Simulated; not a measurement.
Values are calculated unless marked as measured or tabulated.
Q: These are the eigenvalues of the occupied orbitals of an atom or ion with whole-number occupations (hartree). Code: a radial shooting solver on a logarithmic mesh with Libxc functionals. Model: scalar-relativistic Kohn-Sham, LDA (Slater exchange, Perdew-Wang correlation), spin-polarised, spherical densities, finite nucleus; Fermi nuclear charge, rms radius of each element as measured or else 0.836 A^(1/3) + 0.57 fm.

1s up: -5937.106
1s down: -5937.104
2s up: -1173.060
2s down: -1173.057
2p up: -920.2520
2p down: -920.2483
3s up: -309.4828
3s down: -309.4807
3p up: -241.2919
3p down: -241.2897
3d up: -193.9182
3d down: -193.9156
4s up: -85.97558
4s down: -85.97195
4p up: -63.83430
4p down: -63.83056
4d up: -45.79208
4d down: -45.78800
4f up: -28.13374
4f down: -28.12991
5s up: -21.83080
5s down: -21.82333
5p up: -14.58899
5p down: -14.58158
5d up: -8.24206
5d down: -8.23233
6s up: -4.67049
6s down: -4.62717
6p up: -2.91108
6p down: -2.84769
5f up: -2.44750
5f down: -2.42335
6d up: -1.49657

Which element is it, and in what charge state? The configuration may be excited. Open shells, if any, are filled with parallel spins first.

A: Z = 105, dubnium, charge +4: Db4+ in [Hg] 5f14 6p5 6d2. The list shows which subshells hold electrons but not how many an open one holds; the 1s level, -5937.1 hartree, gives Z - s = 109.0 by -(Z - s)^2/2, which with screening and relativity narrows Z to a few neighbours, and the depths of the outer levels then fix element, charge and occupations together.

Time and hardware: the calculation behind this took 0.41 s on one thread (processor not recorded).
